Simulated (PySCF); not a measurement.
Input for PySCF:
```python
from pyscf import gto, scf, dft

mol = gto.M(
    atom='''
Cl   -1.539468   -1.666781   -0.108212
B    -0.800127   -0.077470   -0.064743
Cl   -1.826157    1.340912   -0.164120
B     0.800127    0.077470    0.064743
Cl    1.826157   -1.340912    0.164120
Cl    1.539468    1.666781    0.108212
''',
    basis='cc-pvdz',
    charge=-1,
    spin=1,
    verbose=4,
)

mf = dft.ROKS(mol)
mf.xc = 'pbe0'
mf = mf.density_fit(auxbasis='def2-universal-jkfit')
mf.kernel()
```

Task: What does this run give for the total energy, Mulliken (on the basis functions themselves) charges in atom order, <S^2>, number of basis functions, nuclear repulsion energy?

Result: 
- total energy: -1890.0643 Eh
- Mulliken (on the basis functions themselves) charges in atom order: Cl1 -0.22, B2 -0.07, Cl3 -0.22, B4 -0.07, Cl5 -0.22, Cl6 -0.22
- <S^2>: 0.750
- number of basis functions: 100
- nuclear repulsion energy: 431.0674 Eh

A gas-phase anion may not be bound at this level; its values then depend on the basis.

These values belong to the state on which the SCF converged, which isn't shown to be the lowest.
